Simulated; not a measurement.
A set of 12 reactions (redistribution), with CCSD(T)/CBS values in kJ/mol:

```json
{"reaction": "`F[CH2][SnH2][Cl]` + `[CH3][InH][C]#N` → `N#[C][SnH2][Cl]` + `[CH3][InH][CH2]F`", "ΔE": "41.0"}
{"reaction": "`C[S][AlH][OH]` + `[CH3][Sn][Cl]` → `C[S][AlH][Cl]` + `[CH3][Sn][OH]`", "ΔE": "43.4"}
{"reaction": "`N[SiH2][CH2][GeH3]` + `S=C[SiH2][SeH]` → `N[SiH2][SiH2][SeH]` + `S=C[CH2][GeH3]`", "ΔE": "18.0"}
{"reaction": "`[CH3][GaH][CH3]` + `C#CBO` → `C#[C][GaH][CH3]` + `CBO`", "ΔE": "-14.1"}
{"reaction": "`C[Se][GaH2]` + `C[Si]1(Cl)[SiH2][SiH2]1` → `C[Se][GaH][Cl]` + `C[SiH]1[SiH2][SiH2]1`", "ΔE": "-35.5"}
{"reaction": "`FB(Cl)Cl` + `C[O][GeH2][C]#N` → `N#CB(F)Cl` + `C[O][GeH2][Cl]`", "ΔE": "-6.6"}
{"reaction": "`F[Si@@H](Cl)[Si@@H](F)Cl` + `[SiH3]C#C[SiH2]Cl` → `F[SiH]([SiH3])Cl` + `F[SiH](Cl)C#C[SiH2]Cl`", "ΔE": "-15.2"}
{"reaction": "`[NH2][In]([NH2])[Br]` + `C[CH](C)[GaH2]` → `C[CH](C)[In]([NH2])[NH2]` + `[GaH2][Br]`", "ΔE": "5.3"}
{"reaction": "`O[SiH](O)[O][GeH3]` + `F[SiH2]N[SiH](F)F` → `F[SiH](F)[NH][GeH3]` + `O[SiH](O)O[SiH2]F`", "ΔE": "-27.0"}
{"reaction": "`[F][AlH][CH2][SiH3]` + `Cl[CH2][GaH][SeH]` → `[SiH3][CH2][AlH][CH2]Cl` + `[F][GaH][SeH]`", "ΔE": "83.9"}
{"reaction": "`[F][AlH][SiH2]Cl` + `NB([SiH3])C[SiH3]` → `[SiH3][CH2][AlH][SiH2]Cl` + `NB(F)[SiH3]`", "ΔE": "60.1"}
{"reaction": "`[SiH3]C[SiH2][TeH]` + `[SiH3]I` → `[SiH3]C[SiH2]I` + `[SiH3][TeH]`", "ΔE": "-2.1"}
```

Gas-phase electronic energies from the program, PBE0-D4/def2-TZVP geometries. CBS: MP2 limit from def2 TZ/QZ plus the TZ coupled-cluster correction, frozen cores. This one scheme is used for every species. DFT in def2-TZVPP. B3LYP here is the variant with VWN-RPA as its local correlation; programs differ in this. def2 core potentials past Kr. For Br, Ga, Ge, I, In, Se, Sn, Te outer-core shells are correlated without core-valence functions, which leaves a few kJ/mol of doubt a bond. Scalar relativity is left out up to krypton. One conformer a species, not always the lowest. Close contacts that the SMILES don't draw, and that count in the energies: Cl···Al 2.48 Å in `[SiH3][CH2][AlH][CH2]Cl`; Cl···Al 2.50 Å in `[SiH3][CH2][AlH][SiH2]Cl`.

Give the mean, mean absolute and largest difference (level minus CCSD(T)/CBS, kJ/mol) for: PBE-D4, PBE0-D4, B3LYP-D4, B2PLYP, PBE, r2SCAN, PBE0, MP2/def2-TZVPP, CCSD/def2-TZVPP, CCSD(T)/def2-TZVPP, HF/def2-QZVPP, MP2/def2-QZVPP, SCS-MP2/def2-QZVPP, CCSD/CBS(def2). (An estimate is asked.)

Computed: 
```json
{"level": "PBE-D4", "mean": "-3.4", "mean absolute": "6.7", "largest": "-20.8"}
{"level": "PBE0-D4", "mean": "-2.7", "mean absolute": "4.6", "largest": "-17.0"}
{"level": "B3LYP-D4", "mean": "-1.0", "mean absolute": "3.5", "largest": "-9.5"}
{"level": "B2PLYP", "mean": "-1.1", "mean absolute": "2.1", "largest": "-5.5"}
{"level": "PBE", "mean": "-3.5", "mean absolute": "6.5", "largest": "-20.3"}
{"level": "r2SCAN", "mean": "-3.3", "mean absolute": "4.4", "largest": "-14.6"}
{"level": "PBE0", "mean": "-2.8", "mean absolute": "4.4", "largest": "-16.4"}
{"level": "MP2/def2-TZVPP", "mean": "-0.5", "mean absolute": "1.8", "largest": "-5.0"}
{"level": "CCSD/def2-TZVPP", "mean": "-1.0", "mean absolute": "1.8", "largest": "-4.1"}
{"level": "CCSD(T)/def2-TZVPP", "mean": "-1.7", "mean absolute": "2.3", "largest": "-5.3"}
{"level": "HF/def2-QZVPP", "mean": "0.3", "mean absolute": "6.7", "largest": "13.6"}
{"level": "MP2/def2-QZVPP", "mean": "0.6", "mean absolute": "1.3", "largest": "3.3"}
{"level": "SCS-MP2/def2-QZVPP", "mean": "0.6", "mean absolute": "1.6", "largest": "5.4"}
{"level": "CCSD/CBS(def2)", "mean": "0.6", "mean absolute": "1.4", "largest": "3.8"}
```

The largest T1 diagnostic in the set is 0.016, for `[CH3][Sn][OH]` (customary mark 0.02).

CCSD(T)/CBS is a level of theory with its own doubt, and the functionals carry their triple-zeta basis error, so these figures describe this set and don't rank the functionals.

Wall-clock times of runs on species here (4 to 17 atoms): PBE-D4/def2-TZVPP single point (48 runs), 0.85 to 24 s each on 2 to 4 threads, plus one NVIDIA H100 GPU for 2 of the runs; PBE0-D4/def2-TZVPP single point (48 runs), 0.95 to 16 s each on 2 to 4 threads, plus one NVIDIA H100 GPU for 2 of the runs; MP2/def2-QZVPP single point (41 runs), 5.5 to 64 s each on 2 to 4 threads, plus one NVIDIA H100 GPU for 3 of the runs; CCSD(T)/def2-QZVPP single point (7 runs), 4.3 s to 2.8 min each on 2 to 4 threads, plus one NVIDIA H100 GPU for 6 of the runs; CCSD(T)/def2-TZVPP single point (48 runs), 2.4 s to 17 min each on 2 to 4 threads, plus one NVIDIA H100 GPU for 9 of the runs; PBE0-D4/def2-TZVP vibrational analysis (32 runs), 12 s to 5.9 min each on 2 to 4 threads, plus one NVIDIA H100 GPU for 2 of the runs. They ran on various AMD EPYC, Arm Neoverse and Intel Xeon processors (where recorded). Some hosts and some GPUs were shared, and the program was a development build.
